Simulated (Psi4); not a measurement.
Input for Psi4:
```
memory 2 GB

molecule mol {
0 1
F     1.282494   -1.068436   -0.111725
Ge   -0.000000   -0.000000   -0.000000
F     0.580416    1.569038    0.008099
F    -1.017721   -0.211356   -1.310878
F    -0.845188   -0.289246    1.414504
}

set {
  basis cc-pvdz
  reference rks
}

energy('hse06')
print_variables()
```

Q: What does this run give for the number of basis functions, nuclear repulsion energy, dipole moment?

A: 
number of basis functions: 83
nuclear repulsion energy: 458.5272 Eh
dipole moment: 0.00 D
